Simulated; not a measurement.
Results of a calculation; reference values are marked as such.
Isoelectronic series with 26 electrons, each ion in its NIST ground configuration. Code: a radial shooting solver on a logarithmic mesh with Libxc functionals. Model: scalar-relativistic Kohn-Sham, PBE, spin-unpolarised, spherical densities, point nucleus. Total energies (hartree) and mean radii <r> (bohr):

\begin{tabular}{lrrrrrr}
ion & configuration & E (hartree) & 3d & 3p & 3s & 2p \\ \hline
Es73+ & [Ar] 3d8 & -28334.3281 & 0.1206 & 0.1333 & 0.1286 & 0.04851 \\
Md75+ & [Ar] 3d8 & -29743.7669 & 0.1176 & 0.1298 & 0.1246 & 0.04729 \\
Lr77+ & [Ar] 3d8 & -31205.8107 & 0.1148 & 0.1265 & 0.1208 & 0.04612 \\
Db79+ & [Ar] 3d8 & -32723.4391 & 0.1121 & 0.1234 & 0.1170 & 0.04500 \\
Bh81+ & [Ar] 3d8 & -34300.0728 & 0.1096 & 0.1204 & 0.1134 & 0.04392 \\
Mt83+ & [Ar] 3d8 & -35939.6755 & 0.1071 & 0.1174 & 0.1098 & 0.04287 \\
\end{tabular}

Run times: 6 timed runs behind this took 0.08 s of wall time each, on one thread (processor not recorded).
